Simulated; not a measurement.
A set of 12 reactions (group exchange), with CCSD(T)/CBS values in kJ/mol:

```json
{"reaction": "`BB(N)[SiH3]` + `NC(F)S` → `NC(F)([SiH3])S` + `BBN`", "ΔE": "3.0"}
{"reaction": "`OCO[SiH2]S` + CH₄ → `C[SiH2]OCO` + H₂S", "ΔE": "71.1"}
{"reaction": "`CC(=O)[Te][SiH3]` + `C=N` → `N=C[Te][SiH3]` + `CC=O`", "ΔE": "17.3"}
{"reaction": "`[SiH3][GeH2][SiH2][GeH2][GeH3]` + SiH₄ → `[SiH3][GeH2][SiH2][GeH2][SiH3]` + GeH₄", "ΔE": "16.1"}
{"reaction": "`[SiH3]NCBCl` + `CNC=N` → `N=CNBCl` + `CCN[SiH3]`", "ΔE": "-143.0"}
{"reaction": "`[NH2][Al]([F])[SiH3]` + `N=C(N)S` → `[F][Al]([SiH3])[SH]` + `N=C(N)N`", "ΔE": "-34.2"}
{"reaction": "`B[SiH2]C(F)Cl` + `OC1=CCO1` → `BC1=CCO1` + `O[SiH2]C(F)Cl`", "ΔE": "-190.6"}
{"reaction": "`[SiH3][GeH2][SiH2][GeH2][GeH3]` + CH₄ → `[CH3][GeH2][GeH3]` + `[SiH3][GeH2][SiH3]`", "ΔE": "53.2"}
{"reaction": "`C=C[SiH2]S[SiH](Cl)Cl` + CH₄ → `C[SiH2]S[SiH](Cl)Cl` + `C=C`", "ΔE": "8.2"}
{"reaction": "`CC(F)([SiH3])[SiH3]` + SiH₄ → `FC([SiH3])([SiH3])[SiH3]` + CH₄", "ΔE": "-35.5"}
{"reaction": "`C=[C](N)[GaH][CH3]` + `NC[SiH2]S` → `[CH3][GaH][SiH2]S` + `C=C(N)CN`", "ΔE": "-11.8"}
{"reaction": "`[OH][GeH]([SiH3])[SiH3]` + `[CH3][AlH2]` → `[AlH2][CH2][SiH3]` + `[OH][GeH2][SiH3]`", "ΔE": "8.1"}
```

Program: an electronic-structure code. Geometries: PBE0-D4/def2-TZVP. ΔE: electronic, gas phase. CCSD(T)/CBS is the MP2 limit (def2-TZVPP, def2-QZVPP) plus CCSD(T) − MP2 in def2-TZVPP, frozen cores. This one scheme is used for every species. Functionals use def2-TZVPP. B3LYP here is the variant with VWN-RPA as its local correlation; programs differ in this. Elements past krypton have def2 core potentials. For Ga, Ge, Te outer-core shells are correlated without core-valence functions, which leaves a few kJ/mol of doubt a bond. Scalar relativity is left out up to krypton. Each species was taken in one conformer, which may not be the lowest. Close contacts that the SMILES don't draw, and that count in the energies: S···Ga 2.84 Å in `[CH3][GaH][SiH2]S`.

Problem. Give the mean, mean absolute and largest difference (level minus CCSD(T)/CBS, kJ/mol) for: PBE-D4, r2SCAN-D4, B3LYP-D4, ωB97X-V, ωB97M-V, B2PLYP, PBE, HF/def2-TZVPP, MP2/def2-TZVPP, SCS-MP2/def2-TZVPP, HF/def2-QZVPP, SCS-MP2/def2-QZVPP, MP2/CBS(def2), CCSD/CBS(def2). (Best estimate.)

Solution. Computed: 
| level | mean | mean absolute | largest |
| --- | --- | --- | --- |
| PBE-D4 | 3.0 | 7.7 | 19.9 |
| r2SCAN-D4 | 0.8 | 4.5 | -12.6 |
| B3LYP-D4 | 1.2 | 2.1 | 4.5 |
| ωB97X-V | 0.7 | 3.7 | 16.8 |
| ωB97M-V | -0.6 | 2.2 | 6.8 |
| B2PLYP | -0.5 | 1.7 | -8.6 |
| PBE | 2.0 | 7.0 | 20.8 |
| HF/def2-TZVPP | -2.7 | 8.4 | -22.2 |
| MP2/def2-TZVPP | -0.3 | 2.6 | -4.7 |
| SCS-MP2/def2-TZVPP | -0.8 | 3.5 | -7.7 |
| HF/def2-QZVPP | -3.0 | 8.6 | -23.6 |
| SCS-MP2/def2-QZVPP | -0.9 | 3.8 | -7.2 |
| MP2/CBS(def2) | -0.2 | 3.6 | -10.0 |
| CCSD/CBS(def2) | -0.5 | 1.6 | -3.5 |

The largest T1 diagnostic in the set is 0.015, for `CC(=O)[Te][SiH3]` (customary mark 0.02).

CCSD(T)/CBS is a level of theory with its own doubt, and the functionals carry their triple-zeta basis error, so these figures describe this set and don't rank the functionals.

Wall-clock times of runs on species here (3 to 17 atoms): PBE-D4/def2-TZVPP single point (43 runs), 0.2 to 9.5 s each on 2 to 4 threads, plus one NVIDIA H100 GPU for 6 of the runs; B3LYP-D4/def2-TZVPP single point (43 runs), 0.25 to 15 s each on 2 to 4 threads, plus one NVIDIA H100 GPU for 6 of the runs; B97M-V/def2-TZVPP single point (29 runs), 0.55 to 21 s each on 2 to 4 threads, plus one NVIDIA H100 GPU for 2 of the runs; CCSD(T)/def2-QZVPP single point (7 runs), 4.8 s to 6.2 min each on 2 threads, plus one NVIDIA H100 GPU for one of the runs; PBE0-D4/def2-TZVP relaxation (43 runs), 0.6 s to 2.3 min each on 2 to 4 threads, plus one NVIDIA H100 GPU for 6 of the runs; PBE0-D4/def2-TZVP vibrational analysis (27 runs), 1.7 s to 5 min each on 2 to 4 threads. They ran on various AMD EPYC, Arm Neoverse and Intel Xeon processors (where recorded). Some hosts and some GPUs were shared, and the program was a development build.
